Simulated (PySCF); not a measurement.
Screening by computed properties: pick the candidate that meets the target.

All species are isolated and taken at one optimised geometry, non-relativistic unless stated; the electronic structure was computed with PySCF and density fitting.

The conformers computed, where there is a choice (atom-mapped SMILES and torsion angles):
- `[CH2:1]=[CH:2][C:3]1=[CH:4][CH2:5]1`: C1–C2–C3–C4 180°
- `[CH2:1]=[CH:2][CH:3]1[CH:4]=[CH:5]1`: C1–C2–C3–C4 -150°
- `[CH3:1][O:2][CH2:3][GeH2:4][B:5]([F:6])[F:7]`: C1–O2–C3–Ge4 179°, O2–C3–Ge4–B5 -40°, C3–Ge4–B5–F6 116°
- `[CH3:1][Si:2]([CH3:3])([CH3:4])[O:5][SiH3:6]`: C1–Si2–O5–Si6 -66°
- `[BH3-:1][N+:2]#[C:3][CH2:4][B:5]([OH:6])[OH:7]`: C3–C4–B5–O6 75°, H–O6–B5–C4 -177°, H–O7–B5–C4 179°

Question: Wanted: smallest rotational constant between 1 GHz and 3 GHz (PBE0-D3(BJ)/def2-SVP) and static isotropic polarisability below 80 au (PBE0/def2-SVPD), at PBE0-D3(BJ)/def2-SVP geometries. Which candidate meets both?
A. `C=CC1=CC1`
B. `CO[CH2][GeH2][B](F)F`
C. `C=CC1C=C1`
D. `C[Si](O[SiH3])(C)C`

Answer: A. Computed values:
```csv
species,smallest rotational constant,static isotropic polarisability
CO[CH2][GeH2][B](F)F,0.916 GHz,76.5 au
C[Si](O[SiH3])(C)C,1.294 GHz,92.2 au
C=CC1=CC1,2.960 GHz,62.8 au
C=CC1C=C1,3.035 GHz,59.6 au
```

Question: Wanted: vertical ionisation energy between 9.4 eV and 9.9 eV (ΔSCF PBE0/def2-SVPD) and lowest triplet excitation (Tamm–Dancoff) above 3.7 eV (TDA PBE0/def2-SVPD), at PBE0-D3(BJ)/def2-SVP geometries. Which candidate meets both?
A. `CO[CH2][GeH2][B](F)F`
B. `C[Si](O[SiH3])(C)C`
C. `C=C1C=C1C`
D. `C=CC1C=C1`
E. `Cc1ccc(F)pc1`
F. `C=CC1=CC1`

Answer: B. Computed values:
```
             species  vertical ionisation energy  lowest triplet excitation (Tamm–Dancoff)
           C=C1C=C1C                     7.82 eV                                   3.38 eV
           C=CC1=CC1                     8.60 eV                                   2.86 eV
        Cc1ccc(F)pc1                     8.83 eV                                   3.10 eV
           C=CC1C=C1                     8.97 eV                                   4.01 eV
  C[Si](O[SiH3])(C)C                     9.83 eV                                   6.79 eV
CO[CH2][GeH2][B](F)F                    10.00 eV                                   5.24 eV
```

Question: Wanted: lowest singlet excitation between 5.2 eV and 5.8 eV (TDDFT PBE0/def2-SVPD) and dipole moment below 2 D (PBE0/def2-SVPD), at PBE0-D3(BJ)/def2-SVP geometries. Which candidate meets both?
A. `C=C1C=C1C`
B. `[BH3-][N+]#CCB(O)O`
C. `C[Si](C)(C)O[SiH3]`
D. `CO[CH2][GeH2][B](F)F`
E. `Fc1pcc(cc1)C`
F. `C=CC1=CC1`
G. `C=CC1C=C1`

Answer: G. Computed values:
| species | lowest singlet excitation | dipole moment |
| --- | --- | --- |
| C=C1C=C1C | 4.43 eV | 2.59 D |
| Fc1pcc(cc1)C | 4.55 eV | 3.02 D |
| C=CC1=CC1 | 5.09 eV | 0.55 D |
| C=CC1C=C1 | 5.32 eV | 0.94 D |
| [BH3-][N+]#CCB(O)O | 5.59 eV | 9.09 D |
| CO[CH2][GeH2][B](F)F | 5.98 eV | 2.28 D |
| C[Si](C)(C)O[SiH3] | 7.05 eV | 1.09 D |

Question: Wanted: HOMO–LUMO gap between 5.8 eV and 6.8 eV (PBE0/def2-SVPD) and electronic spatial extent ⟨r²⟩ about the centre of nuclear charge below 800 bohr² (PBE0/def2-SVPD), at PBE0-D3(BJ)/def2-SVP geometries. Which candidate meets both?
A. `C#C/C=C\C`
B. `[BH3-][N+]#CCB(O)O`
C. `C=CC1=CC1`
D. `CO[CH2][GeH2][B](F)F`
E. `C[Si](C)(C)O[SiH3]`

Answer: A. Computed values:
```csv
species,HOMO–LUMO gap,electronic spatial extent ⟨r²⟩ about the centre of nuclear charge
C=CC1=CC1,5.47 eV,440 bohr²
C#C/C=C\C,6.07 eV,477 bohr²
[BH3-][N+]#CCB(O)O,6.39 eV,1069 bohr²
CO[CH2][GeH2][B](F)F,7.15 eV,1269 bohr²
C[Si](C)(C)O[SiH3],8.27 eV,1149 bohr²
```

Wall-clock times with 11 to 18 atoms in the input: TDDFT PBE0/def2-SVPD (8 runs), 16 s to 4.2 min each; PBE0-D3(BJ)/def2-SVP geometry optimisation (4 runs), 14 s to 1.8 min each. They ran on one thread of AMD EPYC 7B13 or Arm Neoverse V1 (where recorded). The times give a sense of scale, and aren't a controlled comparison. Some hosts were shared with other jobs, which can slow a run.
